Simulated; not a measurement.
The aim was a calculation of F5Sb (SMILES [F][Sb]([F])([F])([F])[F]), singlet, at a GFN2-xTB geometry (all electrons, no relativity) with CAM-B3LYP/STO-3G.

The program was given this input:
Input:
```yaml
crystal:
  periodic: [false, false, false]
  atoms:
    - {symbol: Sb, position_ang: [-0.00538098, -0.01804812, -0.00232090]}
    - {symbol: F, position_ang: [1.27108124, -0.77244999, 1.17556001]}
    - {symbol: F, position_ang: [-1.28766979, 0.72948715, -1.17818027]}
    - {symbol: F, position_ang: [0.23534493, 1.68191679, 0.82082326]}
    - {symbol: F, position_ang: [1.08319346, -0.49526191, -1.49023129]}
    - {symbol: F, position_ang: [-1.32250323, -1.22629968, 0.65862935]}
basis:
  gaussian:
    orbitals: STO-3G
hamiltonian:
  xc: cam_b3lyp
total_charge: 0.5
```

The log (banner, timings and long lists left out):

```
Error: invalid value for `total_charge`: a molecule in open space takes a whole number
```

Diagnose this run.

The charge isn't a whole number. The program stops before any SCF cycle: `Error: invalid value for 'total_charge': a molecule in open space takes a whole number`. Mend: a whole number.
```diff
   xc: cam_b3lyp
-total_charge: 0.5
```
The mended run converges to -6745.29795 Eh.
